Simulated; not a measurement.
Molecular dynamics of Si20BH10F3

The input (input.yaml):

```yaml
accuracy: low
crystal:
  lattice:
    - [7.67918, 0.0, 0.0]
    - [0.0, 7.67918, 0.0]
    - [0.0, 0.0, 21.254362]
  atoms:
    - { symbol: H, position: [0.409392, 0.0, 0.0470492] }
    - { symbol: H, position: [0.090608, 0.0, 0.0470492] }
    - { symbol: H, position: [0.909392, 0.0, 0.0470492] }
    - { symbol: H, position: [0.590608, 0.0, 0.0470492] }
    - { symbol: H, position: [0.409392, 0.5, 0.0470492] }
    - { symbol: H, position: [0.090608, 0.5, 0.0470492] }
    - { symbol: H, position: [0.909392, 0.5, 0.0470492] }
    - { symbol: H, position: [0.590608, 0.5, 0.0470492] }
    - { symbol: Si, position: [0.25, 0.0, 0.0877702] }
    - { symbol: Si, position: [0.75, 0.0, 0.0877702] }
    - { symbol: Si, position: [0.25, 0.5, 0.0877702] }
    - { symbol: Si, position: [0.75, 0.5, 0.0877702] }
    - { symbol: Si, position: [0.25, 0.25, 0.1516395] }
    - { symbol: Si, position: [0.75, 0.25, 0.1516395] }
    - { symbol: Si, position: [0.25, 0.75, 0.1516395] }
    - { symbol: Si, position: [0.75, 0.75, 0.1516395] }
    - { symbol: Si, position: [0.0, 0.25, 0.2155087] }
    - { symbol: Si, position: [0.5, 0.25, 0.2155087] }
    - { symbol: Si, position: [0.0, 0.75, 0.2155087] }
    - { symbol: Si, position: [0.5, 0.75, 0.2155087] }
    - { symbol: Si, position: [0.0, 0.0, 0.2793779] }
    - { symbol: Si, position: [0.5, 0.0, 0.2793779] }
    - { symbol: Si, position: [0.0, 0.5, 0.2793779] }
    - { symbol: Si, position: [0.5, 0.5, 0.2793779] }
    - { symbol: Si, position: [0.25, 0.0969069, 0.3413652] }
    - { symbol: Si, position: [0.75, 0.0969069, 0.3413652] }
    - { symbol: Si, position: [0.25, 0.4030931, 0.3244275] }
    - { symbol: Si, position: [0.75, 0.4030931, 0.3244275] }
    - { symbol: H, position: [0.25, 0.4689802, 0.3883608] }
    - { symbol: H, position: [0.75, 0.4689802, 0.3883608] }
    - { symbol: B, position: [0.9226347, 0.8736932, 0.5549018] }
    - { symbol: F, position: [0.8383751, 0.7253637, 0.564147] }
    - { symbol: F, position: [1.0932179, 0.8748891, 0.564147] }
    - { symbol: F, position: [0.8363112, 1.0208268, 0.564147] }
basis:
  ecutwfc: 420.0
kpoints:
  mp_grid: { grid: [1, 1, 1] }
hamiltonian:
  xc: pbe
  pseudopotentials: { kind: paw, paw: { folder: soft_1 } }
scf:
  occupations: { method: fermi_dirac, width: 0.05 }
  lower_state_search: "off"
md:
  timestep: 0.5
  n_steps: 440
  ensemble: nve
  initial_velocities: zero
  seed: 739938
  initial_site_velocities:
    - { site: 30, velocity: [0.0, 0.0, -0.005335] }
    - { site: 31, velocity: [0.0, 0.0, -0.005335] }
    - { site: 32, velocity: [0.0, 0.0, -0.005335] }
    - { site: 33, velocity: [0.0, 0.0, -0.005335] }
  constraints: [{ sites: [0, 1, 2, 3, 4, 5, 6, 7, 8, 9, 10, 11] }]
```

Launched with:

```bash
$ dft run input.yaml --threads 1 --pin off --max-ram 3072MiB --backend cpu --events-out ev --progress --plain --runs-dir out
```

It starts from an unrelaxed structure (largest force component 2.86 eV/Å).

Output, in part (step lines):

```
md step     0: t =     0.00 fs  T =    35.2 K  F+E_penalty+E_count = -15445.22907398 eV  E_kin = 0.100009 eV  conserved = -15445.12906463 eV  (14 SCF iters)
md step     1: t =     0.50 fs  T =    36.9 K  F+E_penalty+E_count = -15445.23393261 eV  E_kin = 0.104830 eV  conserved = -15445.12910243 eV  (5 SCF iters)
md step     2: t =     1.00 fs  T =    41.7 K  F+E_penalty+E_count = -15445.24783964 eV  E_kin = 0.118633 eV  conserved = -15445.12920634 eV  (6 SCF iters)
md step     3: t =     1.50 fs  T =    49.2 K  F+E_penalty+E_count = -15445.26915736 eV  E_kin = 0.139805 eV  conserved = -15445.12935196 eV  (6 SCF iters)
md step     4: t =     2.00 fs  T =    58.4 K  F+E_penalty+E_count = -15445.29557272 eV  E_kin = 0.166065 eV  conserved = -15445.12950797 eV  (7 SCF iters)
md step     5: t =     2.50 fs  T =    68.6 K  F+E_penalty+E_count = -15445.32458234 eV  E_kin = 0.194938 eV  conserved = -15445.12964465 eV  (3 SCF iters)
md step     6: t =     3.00 fs  T =    78.8 K  F+E_penalty+E_count = -15445.35395612 eV  E_kin = 0.224215 eV  conserved = -15445.12974132 eV  (3 SCF iters)
md step     7: t =     3.50 fs  T =    88.7 K  F+E_penalty+E_count = -15445.38207216 eV  E_kin = 0.252283 eV  conserved = -15445.12978875 eV  (3 SCF iters)
[... lines left out ...]
```

The steps, from the saved trajectory:

```tsv
time (fs)	T (K)	potential energy less start (eV)	conserved less start (meV/atom)
0.0	35	0.000	0.00
7.0	147	-0.318	-0.01
14.0	316	-0.801	-0.03
21.0	342	-0.872	-0.02
28.0	346	-0.885	-0.03
35.0	350	-0.897	-0.03
42.0	265	-0.653	-0.01
49.0	207	-0.488	0.00
56.0	300	-0.753	-0.01
63.0	389	-1.008	-0.02
70.0	322	-0.817	-0.02
77.0	255	-0.626	-0.03
84.0	253	-0.621	-0.03
91.0	227	-0.547	-0.02
98.0	201	-0.472	-0.02
105.0	301	-0.757	-0.01
112.0	358	-0.918	-0.01
119.0	258	-0.635	-0.01
126.0	214	-0.510	-0.01
133.0	324	-0.823	-0.02
140.0	373	-0.962	-0.03
147.0	285	-0.711	-0.03
154.0	251	-0.614	-0.02
161.0	276	-0.687	-0.02
168.0	253	-0.620	-0.01
175.0	238	-0.577	-0.01
182.0	322	-0.815	-0.02
189.0	347	-0.887	-0.03
196.0	292	-0.732	-0.02
203.0	305	-0.768	-0.02
210.0	379	-0.978	-0.02
217.0	384	-0.992	-0.01
```

All steps were run. The conserved energy stayed within 0.034 meV per atom of its start (net change -0.027 meV per atom), so the integration is sound. A run of 0.22 ps of so small a system gives no equilibrium averages. Limits of this set-up: coarse k mesh, slab without dipole correction, no dispersion correction for a molecule that may bind weakly, low accuracy level.

Mean squared displacements from the first frame to the last: H 0.01 Å², Si 0.04 Å², B 0.87 Å², F 1.65 Å².

Last frame:

```xyz
34
Lattice="7.6792 0.0000 0.0000 0.0000 7.6792 0.0000 0.0000 0.0000 21.2544" Properties=species:S:1:pos:R:3
H 3.144 0.000 1.000
H 0.696 0.000 1.000
H 6.983 0.000 1.000
H 4.535 0.000 1.000
H 3.144 3.840 1.000
H 0.696 3.840 1.000
H 6.983 3.840 1.000
H 4.535 3.840 1.000
Si 1.920 0.000 1.865
Si 5.759 0.000 1.865
Si 1.920 3.840 1.865
Si 5.759 3.840 1.865
Si 1.911 1.930 3.121
Si 5.750 1.898 3.173
Si 1.921 5.727 3.337
Si 5.760 5.723 3.309
Si 0.011 1.878 4.364
Si 3.810 1.878 4.368
Si -0.005 5.734 4.682
Si 3.849 5.733 4.683
Si -0.104 0.044 5.934
Si 3.977 0.040 5.944
Si -0.040 3.760 5.772
Si 3.880 3.761 5.775
Si 1.936 0.738 6.556
Si 5.776 0.576 7.328
Si 1.921 3.187 6.979
Si 5.761 3.045 7.083
H 1.916 3.509 8.451
H 5.762 3.731 8.423
B 7.068 6.712 10.862
F 6.412 5.552 10.712
F 8.395 6.721 10.656
F 6.392 7.864 10.749
```

The run took 28 min on 1 thread of AMD EPYC 7R43 64-Core Processor (Zen 3), on a shared host, peak memory 0.91 GiB.
